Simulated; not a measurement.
Reactions of C2H5BrGe (`[GeH3][CH]=CBr`).

Calculated with an electronic-structure code (gas phase, PBE0-D4/def2-TZVP geometries, no zero-point term in ΔE). CCSD(T)/CBS is the MP2 limit (def2-TZVPP, def2-QZVPP) plus CCSD(T) − MP2 in def2-TZVPP, frozen cores. This one scheme is used for every species. Double bonds are as drawn, so ΔE can hold a change between cis and trans. DFT in def2-TZVPP. For Br, Ge outer-core shells are correlated without core-valence functions, which leaves a few kJ/mol of doubt a bond. Scalar relativity is left out up to krypton. Each species was taken in one conformer, which may not be the lowest.

```json
{"reaction": "`[GeH3]/[CH]=C\\Br` + H–F → `F/C=C/Br` + GeH₄", "CCSD(T)/CBS(def2) (kJ/mol)": "?"}
{"reaction": "`[GeH3]/[CH]=C\\Br` + `OBF` → `FB[O][GeH3]` + `C=CBr`", "CCSD(T)/CBS(def2) (kJ/mol)": "-31"}
{"reaction": "`[GeH3]/[CH]=C\\Br` + `BO` → `B[O][GeH3]` + `C=CBr`", "CCSD(T)/CBS(def2) (kJ/mol)": "-29"}
{"reaction": "`[GeH3]/[CH]=C\\Br` + `[NH2][GeH2][F]` → `[F][GeH2][NH][GeH3]` + `C=CBr`", "CCSD(T)/CBS(def2) (kJ/mol)": "-16"}
{"reaction": "`[GeH3]/[CH]=C\\Br` + `CC#CS` → `CC#C[S][GeH3]` + `C=CBr`", "CCSD(T)/CBS(def2) (kJ/mol)": "?"}
{"reaction": "`[GeH3]/[CH]=C\\Br` + `C#C[SiH2]F` → `F[SiH2]C#[C][GeH3]` + `C=CBr`", "CCSD(T)/CBS(def2) (kJ/mol)": "-26"}
```

Q: Fill in the missing values. (An estimate is asked.)

A: The calculation gave: `[GeH3]/[CH]=C\Br` + H–F → `F/C=C/Br` + GeH₄: +85.9 kJ/mol; `[GeH3]/[CH]=C\Br` + `CC#CS` → `CC#C[S][GeH3]` + `C=CBr`: -56.9 kJ/mol.

Largest T1 diagnostic: 0.014, for `BO`.

Wall-clock times of runs on species here (2 to 11 atoms): PBE0-D4/def2-TZVPP single point (15 runs), 0.15 to 8.5 s each on 2 to 4 threads; PBE0-D4/def2-TZVP vibrational analysis (13 runs), 1.2 s to 9 min each on 2 to 4 threads, plus one NVIDIA H100 GPU for one of the runs. They ran on various AMD EPYC and Arm Neoverse processors (where recorded). Some hosts and some GPUs were shared with other jobs. The program was a development build.
